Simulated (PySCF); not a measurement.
Choosing a molecule for a target property.

All species are isolated and taken at one optimised geometry, non-relativistic unless stated; the electronic structure was computed with PySCF and density fitting.

Dipoles, sizes and rotational constants follow the conformer. The torsions of the flexible species, by atom-mapped SMILES:
- `[CH3:1][C:2](=[S:3])[C:4]1=[CH:5][SiH2:6][CH:7]=[CH:8][C:9]1=[O:10]`: C1–C2–C4–C5 142°

The conformers of `P[Si@H]1CCCN[SiH2][SiH2]1`, `N#CC[Si@H](NC=O)[SiH2]N` and `P[Si@H]1CCC[SiH2]N[SiH2]1` aren't listed.

Task: Wanted: HOMO energy above -6.5 eV (PBE0/pcSseg-1) and HOMO–LUMO gap below 6.7 eV (PBE0/pcSseg-1), at GFN2-xTB geometries. Which candidate meets both?
A. `[SiH2]1[SiH2][Si@@H](P)CCCN1`
B. `CC(=S)C1=C[SiH2]C=CC1=O`
C. `N#CC[Si@H](NC=O)[SiH2]N`
D. `C1CC[Si@H](P)[SiH2]N[SiH2]1`

Result: B. Computed values:
| species | HOMO energy | HOMO–LUMO gap |
| --- | --- | --- |
| N#CC[Si@H](NC=O)[SiH2]N | -7.26 eV | 6.87 eV |
| C1CC[Si@H](P)[SiH2]N[SiH2]1 | -7.05 eV | 6.49 eV |
| [SiH2]1[SiH2][Si@@H](P)CCCN1 | -6.68 eV | 6.14 eV |
| CC(=S)C1=C[SiH2]C=CC1=O | -6.39 eV | 3.48 eV |

Time and hardware: 4 timed runs behind this (PBE0/pcSseg-1 NMR shielding; inputs of 18 to 22 atoms) took 68 s to 1.7 min of wall time each, on one thread of various Arm Neoverse and Intel Xeon processors. The hosts were shared with other jobs.
